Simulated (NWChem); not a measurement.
```json
[
 {"": "A", "SMILES": "[InH3]", "formula": "InH3", "geometry optimised at": "PBE-D3(BJ)/def2-SVP"},
 {"": "B", "SMILES": "[MgH][F]", "formula": "MgHF", "geometry optimised at": "PBE0/def2-SVP"},
 {"": "C", "SMILES": "BrB(O)Br", "formula": "BHOBr2", "geometry optimised at": "PBE0/def2-SVP"},
 {"": "D", "SMILES": "[Mg]([OH])[NH2]", "formula": "MgNH3O", "geometry optimised at": "PBE0/def2-SVP"}
]
```

Rank by lowest singlet excitation energy, lowest first, as NWChem gives it at B3LYP/def2-SVPD, TDA; def2 core potentials past Kr. Flexible species stand in one conformer each, which need not be the lowest.

D (3.92 eV), A (4.70 eV), C (5.81 eV), B (6.70 eV)
